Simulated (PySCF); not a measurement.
**Unknown compound**

The spectra below were simulated for a compound C$_{5}$H$_{10}$N$_{2}$OSi.

1H NMR (600 MHz, computed): δ 7.36 (m, 1H), 7.32 (m, 1H), 7.07 (m, 1H), 5.06 (s, 2H), 3.39 (q, 2H), 1.29 (t, 3H).

13C{1H} NMR (computed): δ 148.1 (CH), 142.3 (CH), 127.5 (CH), 61.4 (CH2), 19.6 (CH3).

- geometry: PBE0-D3(BJ)/def2-SVP
- σ from GIAO-CAM-B3LYP/pcSseg-1
- run in PySCF 2.14.0 with density-fitted response routines
- single conformer, isolated molecule, rapidly exchanging positions averaged, no relativistic terms

Scale: 1H (31.33 ppm), 13C (182.45 ppm) vs TMS (reference shieldings calculated alike).

**Question.** Deduce the structure.

**Answer.** 
Rings plus π bonds: 3 (1 ring in the answer). 5 carbon signals for 5 carbons: no two carbons are equivalent. Carbon types of the structure: 3 × CH, 1 × CH2, 1 × CH3, leaving 2 H on heteroatoms. δC 148.1: aromatic CH between two ring heteroatoms. δC 142.3, 127.5: aromatic CH next to a ring nitrogen. δC 61.4: sp3 CH2 bonded to O; pulled downfield by the heteroatom. δC 19.6: methyl carbon; a saturated carbon with 1 carbon neighbour and no heteroatom attached. δH 7.36, 7.07: hydrogen on an aromatic CH next to a ring nitrogen; ring-current deshielding. δH 7.32: hydrogen on an aromatic CH between two ring heteroatoms; ring-current deshielding. δH 3.39: hydrogen on an sp3 CH2 bonded to O; its carbon carries O, an electronegative neighbour.

Structure: `CCO[SiH2]n1ccnc1`.

The data come from this structure; uniqueness wasn't tested.

Shifts are as computed, not scaled to solution data. Of 1211 compounds with measured shifts, 218 miss one by over three times the rms of a fit or turn the order of signals round; such compounds aren't used in these exercises. No couplings were computed; multiplicities are counted from neighbouring protons, with m where these are inequivalent, close in shift, in a saturated or five-membered ring or joined by F or P, and br s for small geminal =CH2 splittings.

Run time: the CAM-B3LYP/pcSseg-1 NMR shielding run behind this (19 atoms in its input) needed 1.7 min on one thread of AMD EPYC, with a peak memory of 1.1 GiB. The host was shared with other jobs.
